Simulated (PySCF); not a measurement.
C$_{4}$H$_{9}$O, charge -1, singlet, at a GFN2-xTB geometry of the parent state (a state made from the parent by changing its charge) (in this run its highest filled SCF level lies above zero, so its values depend strongly on the basis, on diffuse functions most of all); MP2/STO-3G (PySCF).

PySCF was given this input:
```python
from pyscf import gto, scf, mp

mol = gto.M(
    atom='''
C     2.39287864   -0.22825278   -0.04182520
C     0.94472545   -0.38108691   -0.48518080
C     0.02179908    0.62178197    0.24243653
C    -1.39310057    0.50801669   -0.17086519
O    -2.15903748   -0.41259035    0.50925971
H     3.02825774   -0.94199644   -0.56186957
H     2.75476879    0.77485085   -0.25788138
H     2.48460822   -0.40246123    1.02792542
H     0.59718513   -1.39334774   -0.27242075
H     0.86967313   -0.21746926   -1.56246987
H     0.08492459    0.43710470    1.31592344
H     0.38065397    1.63339610    0.03535177
H    -1.69534850    0.76633321   -1.17424414
H    -3.03023866   -0.47844112    0.10821545
''',
    basis='sto-3g',
    charge=-1,
    verbose=4,
)

mf = scf.RHF(mol)
mf.kernel()

pt = mp.MP2(mf)
pt.kernel()
print('E(MP2) = %.10f' % pt.e_tot)
```

Question: Write the output that PySCF gives for this input, abridged.

Answer: 
```
PySCF version 2.14.0

[INPUT] verbose = 4
[INPUT] num. atoms = 14
[INPUT] num. electrons = 42
[INPUT] charge = -1
[INPUT] spin (= nelec alpha-beta = 2S) = 0
[INPUT] symmetry False subgroup None
[INPUT] Mole.unit = angstrom
[INPUT] Symbol           X                Y                Z      unit          X                Y                Z       unit  Magmom
[INPUT]  1 C      2.392878640000  -0.228252780000  -0.041825200000 AA    4.521885278922  -0.431335241371  -0.079038173105 Bohr   0.0
[INPUT]  2 C      0.944725450000  -0.381086910000  -0.485180800000 AA    1.785272363406  -0.720149889557  -0.916858832897 Bohr   0.0
[INPUT]  3 C      0.021799080000   0.621781970000   0.242436530000 AA    0.041194290967   1.174997632493   0.458138644290 Bohr   0.0
[INPUT]  4 C     -1.393100570000   0.508016690000  -0.170865190000 AA   -2.632578541275   0.960012410808  -0.322888413322 Bohr   0.0
[INPUT]  5 O     -2.159037480000  -0.412590350000   0.509259710000 AA   -4.079989529871  -0.779682763138   0.962361378175 Bohr   0.0
[INPUT]  6 H      3.028257740000  -0.941996440000  -0.561869570000 AA    5.722577763194  -1.780115281915  -1.061779605027 Bohr   0.0
[INPUT]  7 H      2.754768790000   0.774850850000  -0.257881380000 AA    5.205758549599   1.464255893886  -0.487325180825 Bohr   0.0
[INPUT]  8 H      2.484608220000  -0.402461230000   1.027925420000 AA    4.695229062643  -0.760541500456   1.942497520279 Bohr   0.0
[INPUT]  9 H      0.597185130000  -1.393347740000  -0.272420750000 AA    1.128516341363  -2.633045624882  -0.514800608149 Bohr   0.0
[INPUT] 10 H      0.869673130000  -0.217469260000  -1.562469870000 AA    1.643444033593  -0.410957341912  -2.952640132185 Bohr   0.0
[INPUT] 11 H      0.084924590000   0.437104700000   1.315923440000 AA    0.160484216341   0.826008170760   2.486734902496 Bohr   0.0
[INPUT] 12 H      0.380653970000   1.633396100000   0.035351770000 AA    0.719331751528   3.086671281933   0.066805163319 Bohr   0.0
[INPUT] 13 H     -1.695348500000   0.766333210000  -1.174244140000 AA   -3.203744350692   1.448159887059  -2.218999827975 Bohr   0.0
[INPUT] 14 H     -3.030238660000  -0.478441120000   0.108215450000 AA   -5.726321159469  -0.904122683530   0.204497562947 Bohr   0.0

nuclear repulsion = 177.870340608163
number of shells = 24
number of NR pGTOs = 102
number of NR cGTOs = 34
basis = sto-3g
ecp = {}

******** <class 'pyscf.scf.hf.RHF'> ********
method = RHF
initial guess = minao
damping factor = 0
level_shift factor = 0
DIIS = <class 'pyscf.scf.diis.CDIIS'>
diis_start_cycle = 1
diis_space = 8
diis_damp = 0
SCF conv_tol = 1e-09
SCF conv_tol_grad = None
SCF max_cycles = 50
direct_scf = True
direct_scf_tol = 1e-13
Set gradient conv threshold to 3.16228e-05
Initial guess from minao.
init E= -229.39725554234
  HOMO = 0.0303823404003197  LUMO = 0.393159618606621  gap/eV = 9.87167
cycle= 1 E= -228.26874181275  delta_E= 1.13  |g|= 0.529  |ddm|= 4.51
  HOMO = 0.331899592144235  LUMO = 0.812063282982673  gap/eV = 13.06592
cycle= 2 E= -228.377324180101  delta_E= -0.109  |g|= 0.0773  |ddm|= 0.896
  HOMO = 0.22194397565958  LUMO = 0.812953862854474  gap/eV = 16.08220
cycle= 3 E= -228.380350238781  delta_E= -0.00303  |g|= 0.023  |ddm|= 0.174
  HOMO = 0.220609231401875  LUMO = 0.811688198768347  gap/eV = 16.08408
cycle= 4 E= -228.380704114006  delta_E= -0.000354  |g|= 0.00393  |ddm|= 0.0741
  HOMO = 0.220799237845715  LUMO = 0.81304357398151  gap/eV = 16.11579
cycle= 5 E= -228.380715820532  delta_E= -1.17e-05  |g|= 0.00117  |ddm|= 0.0133
  HOMO = 0.220639208197787  LUMO = 0.812824578402188  gap/eV = 16.11418
cycle= 6 E= -228.380716871251  delta_E= -1.05e-06  |g|= 0.000203  |ddm|= 0.00438
  HOMO = 0.220579163095821  LUMO = 0.812838259508126  gap/eV = 16.11619
cycle= 7 E= -228.380716907757  delta_E= -3.65e-08  |g|= 6.51e-05  |ddm|= 0.000725
  HOMO = 0.22059562246363  LUMO = 0.812835978429996  gap/eV = 16.11568
cycle= 8 E= -228.380716911995  delta_E= -4.24e-09  |g|= 1.71e-05  |ddm|= 0.000274
  HOMO = 0.22059684597141  LUMO = 0.812834912366813  gap/eV = 16.11562
cycle= 9 E= -228.380716912313  delta_E= -3.18e-10  |g|= 4.05e-06  |ddm|= 8.16e-05
  HOMO = 0.220596202623096  LUMO = 0.812835150596173  gap/eV = 16.11564
Extra cycle  E= -228.380716912326  delta_E= -1.28e-11  |g|= 1.95e-06  |ddm|= 1.11e-05
converged SCF energy = -228.380716912326

******** <class 'pyscf.mp.mp2.RMP2'> ********
nocc = 21, nmo = 34
E(RMP2) = -228.600555669255  E_corr = -0.21983875692859
E(SCS-RMP2) = -228.624165160795  E_corr = -0.243448248468935
E_corr(same-spin) = -0.0234902998215844
E_corr(oppo-spin) = -0.196348457107006
E(MP2) = -228.6005556693
```
